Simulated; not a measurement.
Cost and result up the ladder for trans-Co(H2O)2(malonaldehydate)2 (C₆H₁₀CoO₆) (23 atoms). Charge 0, multiplicity 4. Geometry: PBE-D4/def2-SVP.

| atom | x (Å) | y (Å) | z (Å) |
| --- | --- | --- | --- |
| C1 | -1.275 | -0.635 | -2.563 |
| C2 | -0.334 | -1.645 | -2.853 |
| C3 | 0.600 | -2.135 | -1.917 |
| C4 | 1.275 | 0.635 | 2.562 |
| C5 | 0.337 | 1.648 | 2.852 |
| C6 | -0.598 | 2.137 | 1.916 |
| Co7 | -0.002 | -0.001 | 0.000 |
| O8 | -1.404 | -1.289 | 1.107 |
| O9 | 1.401 | 1.287 | -1.105 |
| O10 | -1.399 | 0.005 | -1.468 |
| O11 | 0.772 | -1.731 | -0.721 |
| O12 | 1.396 | -0.008 | 1.469 |
| O13 | -0.773 | 1.730 | 0.721 |
| H14 | -0.971 | -2.132 | 0.860 |
| H15 | -2.137 | -1.213 | 0.462 |
| H16 | 2.133 | 1.208 | -0.459 |
| H17 | 0.969 | 2.130 | -0.855 |
| H18 | -2.007 | -0.379 | -3.371 |
| H19 | -0.364 | -2.111 | -3.850 |
| H20 | 1.249 | -2.985 | -2.249 |
| H21 | 2.008 | 0.379 | 3.369 |
| H22 | 0.369 | 2.116 | 3.847 |
| H23 | -1.245 | 2.990 | 2.247 |

The program on 2 threads of AMD EPYC 7R13 on a shared host and a share (18 GiB) of an NVIDIA H100 80GB HBM3. Times are rough, and most runs start from the orbitals of an earlier one. r2SCAN0-D4/def2-TZVP serves as the yardstick here, not as an exact answer. Differences are given only for rows in sets of like size (and for xTB, whose basis is part of the method), since another set adds its own error. Binding counts from free atoms at the same level (C triplet, Co quartet, O triplet, H doublet; other spins of the atoms weren't run), without zero-point energy or a counterpoise term.

Correlated methods freeze 17 core orbitals; core or outer-core shells of Co are correlated, in sets that lack core-valence functions. Single mean-field runs in def2-TZVP are fitted with def2-universal-jkfit. No other spin state of charge 0 was run. Another isomer (quartet) lies 0.14 eV lower at PBE0-D4/def2-TZVP; other spin states weren't run for this one.

Correlated methods converge slowly with the basis.

| level | functions | wall time | binding energy per atom (eV) | difference from r2SCAN0-D4/def2-TZVP (eV) |
| --- | --- | --- | --- | --- |
| PBE-D4/def2-SVP | 249 | 4.1 s | 4.69 | – |
| PBE0-D4/def2-SVP | 249 | 4.7 s | 4.52 | – |
| MP2/def2-TZVP | 477 | 6 s | 4.39 | 0.05 |
| r2SCAN0-D4/def2-TZVP | 477 | 10 s | 4.34 | 0.00 |
| PBE0-D4/def2-TZVP | 477 | 13 s | 4.43 | 0.10 |
| PBE-D4/def2-TZVP (with forces) | 477 | 14 s | 4.58 | 0.25 |
| r2SCAN-D4/def2-TZVP | 477 | 18 s | 4.46 | 0.12 |
